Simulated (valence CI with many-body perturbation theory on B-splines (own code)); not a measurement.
Results of a calculation; reference values are marked as such.
Ra57+: what each term of the Hamiltonian does

Level of theory: relativistic CI+MBPT: three valence electrons over a frozen Dirac-Fock core [Ar] 3d10, a basis of 11 s, 11 p, 9 d, 7 f, 5 g, 2 h, 1 i functions for each j, with the one-electron correlation potential Σ1, the two-electron term Σ2, the three-electron term Σ3, Breit, model QED; selected CI, second order for the rest (own B-spline code, finite nucleus).

No measured spectrum was set against this ion. As an estimate, large intervals hold to a few tenths of a per cent, small ones and those within an open d or f shell to about a per cent.

Each rung adds one term. CI alone is the Dirac-Coulomb CI over the frozen core; QED comes last and gives the full result, which names the levels. Energies are above (4s^2 4p1/2) J=1/2 on the same rung, in eV.

Levels are named by their leading jj configuration (3d3/2^4 stands for four electrons in 3d with j = 3/2), which in mixed levels can hold well under half, so a name can repeat and another be missing. Letters in brackets count levels of one name in rising energy.

```
                     Level  CI alone      Σ1      Σ2      Σ3   Breit     QED    Full
        (4s 4p1/2^2) J=1/2    135.89  -0.172  -0.008  +0.007  +2.170  -2.561  135.33
        (4s^2 4p3/2) J=3/2    250.30  +0.425  +0.185  +0.002  -2.702  +0.164  248.37
(4s 4p1/2 4p3/2) J=3/2 [a]    367.58  +0.249  +0.716  +0.022  -0.560  -2.376  365.63
    (4s 4p1/2 4p3/2) J=5/2    379.24  +0.252  +0.407  +0.015  -0.731  -2.365  376.81
(4s 4p1/2 4p3/2) J=3/2 [b]    394.80  +0.248  -0.150  +0.007  -0.717  -2.308  391.88
    (4s 4p1/2 4p3/2) J=1/2    397.54  +0.255  -0.586  +0.004  -0.548  -2.386  394.28
        (4s^2 4d3/2) J=3/2    465.63  +0.101  -0.786  +0.003  -3.128  -0.519  461.30
        (4s^2 4d5/2) J=5/2    515.45  +0.262  -0.537  +0.006  -4.163  -0.338  510.68
     (4p1/2^2 4p3/2) J=3/2    530.11  +0.075  -0.329  +0.017  +1.415  -4.826  526.46
(4s 4p1/2 4d3/2) J=3/2 [a]    571.66  -0.086  +0.503  +0.031  -1.044  -2.994  568.07
    (4s 4p1/2 4d3/2) J=5/2    582.42  -0.083  +0.253  +0.024  -1.210  -2.975  578.43
    (4s 4p1/2 4d3/2) J=1/2    599.82  -0.080  -0.685  +0.009  -1.038  -2.974  595.05
(4s 4p1/2 4d3/2) J=3/2 [b]    602.56  -0.071  -0.685  +0.004  -1.063  -3.011  597.73
        (4s 4p3/2^2) J=5/2    625.25  +0.672  +0.562  +0.014  -3.342  -2.191  620.97
(4s 4p1/2 4d5/2) J=5/2 [a]    634.86  +0.082  -0.037  +0.021  -2.033  -2.847  630.04
    (4s 4p1/2 4d5/2) J=7/2    643.29  +0.089  -0.202  +0.023  -2.259  -2.825  638.11
        (4s 4p3/2^2) J=1/2    646.96  +0.679  +0.037   0.000  -3.204  -2.207  642.27
(4s 4p1/2 4d5/2) J=5/2 [b]    650.97  +0.086  -0.338  +0.001  -2.093  -2.861  645.77
        (4s 4p3/2^2) J=3/2    651.75  +0.680  -0.524  +0.002  -3.284  -2.206  646.42
```

The middle columns are the shifts that each term adds.

**Question.** How does the ionisation energy move along the ladder, and which term matters most?

**Answer.** CI alone 3767.6, + Σ1 3769.8, + Σ2 3769.8, + Σ3 3769.8, + Breit 3763.9, + QED 3763.7 eV. The largest step is Breit, -5.9 eV. NIST lists 3762 ± 6 eV (theoretical).

Time and hardware: the run behind this took 1.7 min on one thread of Arm Neoverse V2. The host was shared with other jobs, which can slow a run.
